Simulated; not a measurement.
Results of a calculation; reference values are marked as such.
All-electron atom: Nd4+ in [Kr] 4d10 4f2.25 5s2 5p5.75 (fractional occupations, a model configuration). Level of theory: scalar-relativistic Kohn-Sham, LDA (Slater exchange, Perdew-Wang correlation), spin-unpolarised, spherical densities, finite nucleus; Fermi nuclear charge, rms radius 4.9123 fm (a radial shooting solver on a logarithmic mesh with Libxc functionals).

Normalised radial functions P(r) = r R(r), r in bohr:

```
   r/bohr * 4p (the largest magnitude, 1.44, reaches the edge; | marks zero)
 0.002888                             *
 0.003821                             *
 0.005056                             |*
 0.006637                             |*
 0.008781                             | *
  0.01153                             | *
  0.01525                             |   *
  0.02002                             |    *
  0.02649                             |      *
  0.03477                             |        *
    0.046                             |          *
  0.06038                             |         *
  0.07989                             |      *
   0.1049                             *
   0.1387                    *        |
   0.1836              *              |
    0.241                *            |
   0.3188                             |*
   0.4185                             |                *
   0.5537                             |                          *
   0.7268                             |                       *
   0.9616                             |             *
    1.262                             |    *
     1.67                             |*
    2.192                             *
      2.9                             *
    3.807                             *
    5.037                             *
```

4p: eigenvalue -275.71 eV, 2 radial nodes at r = 0.103, 0.315 bohr, <r> = 0.640 bohr, 90 % of the charge inside 0.931 bohr.

Timing: the calculation behind this took 0.16 s (wall time) on one thread (processor not recorded).
